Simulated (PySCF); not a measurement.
**Spin states of AtN**

Unrestricted PBE0; At aug-cc-pVDZ-PP with ECP60, N aug-cc-pVDZ; scalar-relativistic core potentials (PySCF 2.14). Outer shells of the fragments: At 5d10 6s2 6p5; N 2s2 2p3.

Followed along the bond (rough minima from three points):

```json
{"2Ms+1": "3", "unpaired": "π ↑↑", "⟨S²⟩ at the start": "2.02", "R at minimum (Å)": "2.11", "Te (eV)": "0.00"}
{"2Ms+1": "1", "unpaired": "π ↑↓", "⟨S²⟩ at the start": "1.01", "R at minimum (Å)": "2.09", "Te (eV)": "0.49"}
{"2Ms+1": "5", "unpaired": "σ ↑, π ↑↑↑", "⟨S²⟩ at the start": "6.01", "R at minimum (Å)": "none in the scan", "Te (eV)": "≤ 3.07"}
```

Solutions found at the starting distance of 2.080 Å, counted from the lowest of them; the search is not exhaustive and high or unbound solutions are not listed, so other states can lie among these:

```json
{"2Ms+1": "3", "unpaired": "π ↑↑", "term": "³Σ⁻", "E (eV)": "0.00", "⟨S²⟩": "2.02", "⟨Lz²⟩": "0.00", "μ (D)": "-1.86"}
{"2Ms+1": "1", "unpaired": "π ↑↓", "term": "mixed", "E (eV)": "0.49", "⟨S²⟩": "1.01", "⟨Lz²⟩": "2.02", "μ (D)": "-2.07"}
{"2Ms+1": "1", "unpaired": "none", "term": "mixed", "E (eV)": "1.78", "⟨S²⟩": "0.00", "⟨Lz²⟩": "2.00", "μ (D)": "-2.74"}
{"2Ms+1": "3", "unpaired": "σ ↑, π ↑", "term": "mixed", "E (eV)": "3.25", "⟨S²⟩": "2.46", "⟨Lz²⟩": "1.01", "μ (D)": "-0.96"}
{"2Ms+1": "3", "unpaired": "π ↑↑", "term": "mixed", "E (eV)": "3.55", "⟨S²⟩": "2.00", "⟨Lz²⟩": "2.01", "μ (D)": "-4.04"}
{"2Ms+1": "1", "unpaired": "σ ↓, π ↑", "term": "mixed", "E (eV)": "3.61", "⟨S²⟩": "1.39", "⟨Lz²⟩": "1.01", "μ (D)": "-1.12"}
```

A term symbol is given only where ⟨S²⟩ and ⟨Lz²⟩ are close to those of a pure state; real π, δ and φ orbitals otherwise mix terms. A positive dipole means At(−)N(+).

Spin–orbit coupling is left out, which matters for elements this heavy, above all for dissociation energies. Counting both spins, an empty level lies below a filled one in some of these solutions, because spin and occupation are held.

The PySCF run behind this (2 atoms in its input) took 29 s (wall time) on one thread (processor not recorded).
